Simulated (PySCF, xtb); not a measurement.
Se(OMe)(SeH) (CH₄OSe₂), SMILES CO[Se][SeH]. Other conformers were not sampled.

Harmonic wavenumbers (cm⁻¹) from GFN2-xTB run with xtb 6.7.1 at its own minimum, in rising order: 70, 139, 202, 255, 262, 294, 502, 652, 1022, 1130, 1133, 1403, 1463, 1474, 1899, 2910, 2944, 2995.

Question: What does PBE-D3(BJ)/def2-SVP in PySCF give at its own minimum? (An estimate is asked for; the answer gives what the named calculation found.)

Answer: 83, 147, 224, 274, 298, 360, 552, 696, 1029, 1123, 1135, 1388, 1394, 1425, 2281, 2914, 2992, 3046. Paired by order, the mean absolute difference is 50 cm⁻¹ and the zero-point energies are 29.7 and 30.5 kcal/mol.
